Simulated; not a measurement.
Trend from Hf4+ to Rn4+: ionisation energy by Delta-SCF between NIST ground configurations, and size. All-electron calculation, scalar-relativistic Kohn-Sham, PBE, spin-polarised, spherical densities, finite nucleus; open shells are filled with parallel spins first (spin-orbit coupling, left out, can overturn this in heavy ions); Fermi nuclear charge, rms radius of each element as measured or else 0.836 A^(1/3) + 0.57 fm. Program: a radial shooting solver on a logarithmic mesh with Libxc functionals.

| species | configuration | IE (eV) | NIST (eV) | kind | -e(HOMO) (eV) | outermost | <r> outermost (bohr) | r at 0.001 e/bohr^3 (bohr) |
|---|---|---|---|---|---|---|---|---|
| Hf4+ | [Xe] 4f14 | 69.494 | 68.37 | semi-emp. | 57.920 (4f) | 5p | 1.30 | 2.88 |
| Ta4+ | [Xe] 4f14 5d1 | 47.789 | 48.27 | semi-emp. | 41.588 (5d) | 5d | 1.73 | 3.06 |
| W4+ | [Xe] 4f14 5d2 | 50.749 | 51.6 | semi-emp. | 44.312 (5d) | 5d | 1.66 | 3.14 |
| Re4+ | [Xe] 4f14 5d3 | 53.629 | 52 | theory | 46.964 (5d) | 5d | 1.59 | 3.17 |
| Os4+ | [Xe] 4f14 5d4 | 56.442 | 55 | theory | 49.555 (5d) | 5d | 1.53 | 3.16 |
| Ir4+ | [Xe] 4f14 5d5 | 59.199 | 57 | theory | 52.095 (5d) | 5d | 1.48 | 3.14 |
| Pt4+ | [Xe] 4f14 5d6 | 57.784 | 56 | theory | 50.816 (5d) | 5d | 1.44 | 3.13 |
| Au4+ | [Xe] 4f14 5d7 | 60.866 | 60 | theory | 53.646 (5d) | 5d | 1.39 | 3.11 |
| Hg4+ | [Xe] 4f14 5d8 | 63.846 | 61.2 | exp. | 56.387 (5d) | 5d | 1.34 | 3.07 |
| Tl4+ | [Xe] 4f14 5d9 | 66.745 | 62.6 | exp. | 59.056 (5d) | 5d | 1.30 | 3.04 |
| Pb4+ | [Xe] 4f14 5d10 | 69.581 | 68.8 | semi-emp. | 61.670 (5d) | 5d | 1.26 | 3.00 |
| Bi4+ | [Xe] 4f14 5d10 6s1 | 56.786 | 54.86 | exp. | 51.408 (6s) | 6s | 1.95 | 3.20 |
| Po4+ | [Hg] | 59.359 | 57 | theory | 53.828 (6s) | 6s | 1.88 | 3.28 |
| At4+ | [Hg] 6p1 | 47.338 | 50.390 | semi-emp. | 42.530 (6p) | 6p | 2.17 | 3.48 |
| Rn4+ | [Hg] 6p2 | 50.648 | 53 | theory | 45.580 (6p) | 6p | 2.08 | 3.54 |

Reference values: NIST Atomic Spectra Database (exp. = measured, semi-emp. = semi-empirical, theory = theoretical value adopted there). Open shells are spherical and high-spin; term and fine-structure splittings are not resolved. Spin-orbit splitting is averaged out at the scalar-relativistic level.

Timing: 30 timed runs behind this took 0.26 to 0.32 s of wall time each (median 0.3 s), on one thread (processor not recorded).
